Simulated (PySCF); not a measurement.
C$_{4}$H$_{12}$N (SMILES C[N+](C)(C)C), charge +1, singlet, at a GFN2-xTB geometry; PySCF with CCSD/STO-3G.

Starting point, a job that works:

Here is a job for PySCF.
```python
from pyscf import gto, scf, cc

mol = gto.M(
    atom='''
C    -0.253427   -0.622842   -1.311803
N     0.000000    0.000000    0.000000
C     0.069351    1.464142   -0.156408
C    -1.093571   -0.343916    0.926720
C     1.277647   -0.497384    0.541491
H    -1.194908   -0.264612   -1.724653
H    -0.307283   -1.705567   -1.211971
H     0.547009   -0.377351   -2.007645
H     0.256317    1.938503    0.805458
H    -0.868423    1.846340   -0.555988
H     0.873494    1.733601   -0.838981
H    -2.044701    0.017517    0.539579
H    -1.157076   -1.423437    1.052261
H    -0.919961    0.109679    1.901025
H     1.241374   -1.578668    0.662609
H     2.095667   -0.250453   -0.133066
H     1.478490   -0.045551    1.511372
''',
    basis='sto-3g',
    charge=1,
    spin=0,
    verbose=4,
)

mf = scf.RHF(mol)
mf.kernel()

mycc = cc.CCSD(mf)
mycc.kernel()
print('E(CCSD) = %.10f' % mycc.e_tot)
mf.analyze()
```

It converges to -210.56498 Eh.

Edit:
```diff
 mf = scf.RHF(mol)
-mf.kernel()
+mf.kernel
+print('E =', mf.e_tot)
 print('E(CCSD) = %.10f' % mycc.e_tot)
-mf.analyze()
```

Task: Predict the outcome of the edited job.

Result: mf.kernel was named but not called. The script prints E = 0, as no SCF has run by then; the correlated step runs the SCF itself and ends at -210.56498 Eh, so the printed SCF energy alone is wrong.

Edit:
```diff
 mf = scf.RHF(mol)
+mf.max_cycles = 200
+mf.conv_tol = 1e-2
 mf.kernel()
```

Task: What does the program do after this edit?

Result: mf.max_cycles is no attribute (max_cycle is), and conv_tol is loose. The run ends without an error and gives nearly the same energy, -2.2 µEh from the correct input's -210.56498 Eh.

Edit:
```diff
-mycc = cc.CCSD(mf)
+mycc = cc.CCSD(mf, frozen=10)
 mycc.kernel()
```

Task: Predict the outcome of the edited job.

Result: frozen counts orbitals, not electrons; 10 is the number of core electrons, so valence orbitals are frozen along with the core. The run ends without an error, but with the wrong result: -210.41177 Eh against -210.56498 Eh for the correct input (96.1 kcal/mol).

Edit:
```diff
     atom='''
-C    -0.253427   -0.622842   -1.311803
-N     0.000000    0.000000    0.000000
-C     0.069351    1.464142   -0.156408
-C    -1.093571   -0.343916    0.926720
-C     1.277647   -0.497384    0.541491
-H    -1.194908   -0.264612   -1.724653
-H    -0.307283   -1.705567   -1.211971
-H     0.547009   -0.377351   -2.007645
-H     0.256317    1.938503    0.805458
-H    -0.868423    1.846340   -0.555988
-H     0.873494    1.733601   -0.838981
-H    -2.044701    0.017517    0.539579
-H    -1.157076   -1.423437    1.052261
-H    -0.919961    0.109679    1.901025
-H     1.241374   -1.578668    0.662609
-H     2.095667   -0.250453   -0.133066
-H     1.478490   -0.045551    1.511372
+C    -0.25342698   -0.62284191   -1.31180330
+N     0.00000000    0.00000000    0.00000000
+C     0.06935110    1.46414215   -0.15640771
+C    -1.09357093   -0.34391601    0.92671979
+C     1.27764681   -0.49738422    0.54149121
+H    -1.19490808   -0.26461226   -1.72465318
+H    -0.30728344   -1.70556675   -1.21197051
+H     0.54700929   -0.37735136   -2.00764548
+H     0.25631726    1.93850254    0.80545821
+H     0.87349438    1.73360112   -0.83898050
+H    -2.04470084    0.01751703    0.53957871
+H    -1.15707621   -1.42343746    1.05226138
+H    -0.91996060    0.10967935    1.90102512
+H     1.24137430   -1.57866821    0.66260856
+H     2.09566703   -0.25045282   -0.13306641
+H     1.47848991   -0.04555140    1.51137230
 ''',
```

Task: Predict the outcome of the edited job.

Result: The line of atom 10 (H) was lost. The program stops before any SCF cycle: `RuntimeError: Electron number 41 and spin 0 are not consistent`.
